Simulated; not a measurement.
Charge is removed step by step from the 6d level of neutral tennessine, starting from [Rn] 5f14 6d10 7s2 7p5. All-electron calculation, scalar-relativistic Kohn-Sham, PBE, spin-unpolarised, spherical densities, finite nucleus; Fermi nuclear charge, rms radius 6.13 fm (estimated from 0.836 A^(1/3) + 0.57 fm). Program: a radial shooting solver on a logarithmic mesh with Libxc functionals.

removed (e)  E - E(0) (eV)  eigenvalue (eV)  E minus straight line (eV)
0                    0.000          -31.191                       0.000
0.25                 8.144          -34.015                      -1.101
0.5                 17.007          -36.941                      -1.484
0.75                26.612          -39.958                      -1.124
1                   36.980          -43.056                       0.000

Removing the whole electron costs 36.980 eV by Delta-SCF, against 31.191 eV from minus the eigenvalue at the starting occupation. Slater's transition state (half an electron removed) gives 36.941 eV. Integrating minus the eigenvalue over the occupation (Janak's theorem) gives 37.002 eV. In this scalar-relativistic scheme the density is built from large components alone, so the theorem holds only approximately. The mean slope of the eigenvalue, de/dn, is 11.9 eV per electron.

Timing: 5 timed runs behind this needed 0.18 to 0.19 s of wall time each (median 0.19 s), on one thread (processor not recorded).
